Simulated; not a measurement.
Results of a calculation; reference values are marked as such.
Am, configuration [Rn] 5f7 7s2 (the NIST ground configuration). Code: a radial shooting solver on a logarithmic mesh with Libxc functionals. Model: non-relativistic Kohn-Sham, PBE, spin-polarised, spherical densities, point nucleus; open shells are filled with parallel spins first (spin-orbit coupling, left out, can overturn this in heavy ions); relativity is left out, which matters for an element this heavy.

Radial electron density D(r) = 4 pi r^2 rho(r):

```
   r/bohr * D(r) (the largest magnitude, 175, reaches the edge; | marks zero)
 0.001661 |    *
 0.002306 |       *
 0.003201 |             *
 0.004444 |                    *
 0.006169 |                            *
 0.008564 |                                   *
  0.01179 |                                      *
  0.01637 |                                    *
  0.02273 |                                    *
  0.03155 |                                            *
   0.0438 |                                                      *
   0.0608 |                                                    *
   0.0844 |                                               *
   0.1172 |                                                      *
   0.1626 |                                            *
    0.224 |                                    *
   0.3109 |                                       *
   0.4316 |                    *
   0.5992 |            *
   0.8318 |          *
    1.155 |    *
    1.603 |  *
    2.225 |*
    3.089 *
    4.254 *
    5.905 *
    8.197 *
    11.38 *
```

D(r) has 5 maxima, at r = 0.0120, 0.0490, 0.123, 0.287, 0.660 bohr, and minima at 0.0202, 0.0811, 0.212, 0.576 bohr, inside which lie 1.90, 11.47, 30.95, 62.40 electrons.

Time and hardware: the run behind this took 0.23 s of wall time on one thread (processor not recorded).
